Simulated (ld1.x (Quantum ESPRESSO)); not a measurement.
## What the settings do to the TM semilocal potential of polonium

Base potential:

polonium (Po), norm-conserving Troullier–Martins (semilocal form), made with ld1.x (Quantum ESPRESSO) 7.5 (PBEsol, non-relativistic). Core [Xe] 4f14, reference 5d10 6s2 6p3 (charge +1). Waves: 6s (bound): rc 1.75 bohr; 6p (bound): rc 2.45 bohr; 5d (bound): rc 1.10 bohr. Local part: the d channel. Core correction: none.

Cutoffs, loose and tight: the cutoffs (Ry, on a coarse ladder) from which the occupation-weighted sum of valence levels, in a spherical-Bessel basis at the reference potential, stays within 10 and 1 mRy of its value at 400 Ry. They do not see the model core or the augmentation charge, which bear on the density cutoff. Test errors are all-electron minus pseudo excitation energies from the reference, over the configurations 5d10 6s2 6p4; 5d10 6s2 6p2; 5d10 6s2 6p1; 5d10 6s0 6p6; 5d10 6s1 6p4; 5d10 6s2 6p4.3; 5d9 6s2 6p5. A dash means not determined; rows that change the core or the reference have their own tests.

Cutoffs are not given where the Bessel-basis levels miss the radial ones by over 6 mRy, ghosts where they miss by over 20 mRy; a channel whose overlap is not positive is not tested.

In the semilocal form every listed channel keeps its own potential, so the choice of the local channel does not act on these tests. It acts once the file is put into the separable form.

A semilocal file is local in each channel, so a ghost entry of none says nothing of the separable form that plane-wave codes build from it.

```csv
change,outcome,"cutoff, loose","cutoff, tight",bound ghosts,largest test error (meV)
base,generated,100 Ry,160 Ry,none,-235
"type ultrasoft, which also changes the form from semilocal to separable; waves now 6s (bound): rcut 1.50, rcutus 1.75 bohr; 6s channel at -1.2 Ry: rcut 1.50, rcutus 1.75 bohr; 6p (bound): rcut 2.15, rcutus 2.45 bohr; 6p channel at -0.25 Ry: rcut 2.15, rcutus 2.45 bohr; 5d (bound): rcut 0.95, rcutus 1.10 bohr; 5d channel at -3.05 Ry: rcut 0.95, rcutus 1.10 bohr; local potential all-electron potential smoothed inside 1.60 bohr (lloc = -1); augmentation built from norm-conserving waves at rcut, not smoothed further",failed: chargeps: negative rho,–,–,–,–
local potential the p channel,generated,100 Ry,160 Ry,none,-235
reference 5d10 6s2 6p4,generated,100 Ry,160 Ry,none,-166
"core [Xe], valence charge 30; reference 4f14 5d10 6s1.75 6p4.25; waves now 6s (bound): rc 2.10 bohr; 6p (bound): rc 2.15 bohr; 5d (bound): rc 1.70 bohr; 4f (bound): rc 0.75 bohr; local potential the f channel; core correction Bessel-smoothed model core inside 0.45 bohr",generated,–,–,not determined,+23
functional PBE,generated,100 Ry,160 Ry,none,-237
wave 6s (bound): rc 1.75 bohr becomes 6s (bound): rc 2.40 bohr,generated,100 Ry,160 Ry,none,-247
core correction a·sin(br)/r model core inside 0.96 bohr,generated,100 Ry,160 Ry,none,-283
wave 5d (bound): rc 1.10 bohr becomes 5d (bound): rc 1.68 bohr,generated,60 Ry,100 Ry,none,-237
scalar-relativistic,generated,100 Ry,140 Ry,none,-200
```

Q: What comes out with this change to the base: all radii scaled by about 1.22 (s 2.14, p 3.00, d 1.34 bohr)?

A: outcome: generated; cutoff, loose: 80 Ry; cutoff, tight: 110 Ry; bound ghosts: none; largest test error (meV): -172.

Run times: 11 timed runs behind this (1 unconverged or failed) lasted 0.36 to 4.6 s of wall time each (median 2.5 s), on one thread (processor not recorded).
